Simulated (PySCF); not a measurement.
Two species compared at the same levels of theory.

First species: C5H7ClN2Si.
SMILES: `C=N[Si](Cl)(C#CC)N=C`

Second species: C5H10OSi.
Bonds: C1–C2 (double), C2–C3, C3–O4, O4–C5, C5–C6, C6–Si7, C2–Si7. Hydrogens: H8, H9 on C1; H10, H11 on C3; H12, H13 on C5; H14, H15 on C6; H16, H17 on Si7.

Levels: CAM-B3LYP/def2-SVPD for HOMO energy, LUMO energy, HOMO–LUMO gap and static isotropic polarisability; TDDFT CAM-B3LYP/def2-SVPD for lowest singlet excitation; TDA CAM-B3LYP/def2-SVPD for lowest triplet excitation (Tamm–Dancoff). Geometries: GFN2-xTB. All species are isolated and taken at one optimised geometry, non-relativistic unless stated; the electronic structure was computed with PySCF and density fitting.

The conformers computed, where there is a choice (atom-mapped SMILES and torsion angles):
- `[CH2:1]=[N:2][Si:3]([Cl:4])([C:5]#[C:6][CH3:7])[N:8]=[CH2:9]`: C1–N2–Si3–Cl4 -127°, N2–Si3–N8–C9 110°

The conformers of `C=C1COCC[SiH2]1` aren't listed.

Values for the first species:

```
HOMO energy                              : -8.54 eV
LUMO energy                              : -0.09 eV
HOMO–LUMO gap                            : 8.45 eV
Lowest singlet excitation                : 4.06 eV
Lowest triplet excitation (Tamm–Dancoff) : 3.46 eV
Static isotropic polarisability          : 111.4 au
```

Question: Estimate the same properties for the second species, and the change in each.

Answer: 
```json
{"property": "HOMO energy", "first": "-8.54 eV", "second": "-8.79 eV", "second less first": "-0.25 eV"}
{"property": "LUMO energy", "first": "-0.09 eV", "second": "0.78 eV", "second less first": "+0.87 eV"}
{"property": "HOMO–LUMO gap", "first": "8.45 eV", "second": "9.57 eV", "second less first": "+1.12 eV"}
{"property": "lowest singlet excitation", "first": "4.06 eV", "second": "6.18 eV", "second less first": "+2.12 eV"}
{"property": "lowest triplet excitation (Tamm–Dancoff)", "first": "3.46 eV", "second": "4.27 eV", "second less first": "+0.81 eV"}
{"property": "static isotropic polarisability", "first": "111.4 au", "second": "87.7 au", "second less first": "-23.7 au"}
```

On the first: The vertical singlet–triplet gap S1 − T1 is 0.60 eV (TDDFT singlet less Tamm–Dancoff triplet; S1: HOMO→LUMO, weight 0.60; T1: HOMO→LUMO, weight 0.54). The 8 singlets span 4.06 to 6.84 eV, and their oscillator strengths add up to 0.07.

On the second: The vertical singlet–triplet gap S1 − T1 is 1.91 eV (TDDFT singlet less Tamm–Dancoff triplet; S1: HOMO→LUMO, weight 0.66; T1: HOMO−1→LUMO, weight 0.57). S1 lies 3.39 eV below the HOMO–LUMO gap; its leading configuration is HOMO→LUMO, weight 0.66.

Time and hardware: of two timed runs behind this (TDDFT CAM-B3LYP/def2-SVPD; inputs of 16 to 17 atoms), the shorter needed 1.8 min of wall time and the longer 2.2 min, on one thread of Arm Neoverse N1. The hosts were shared with other jobs, which can slow a run.
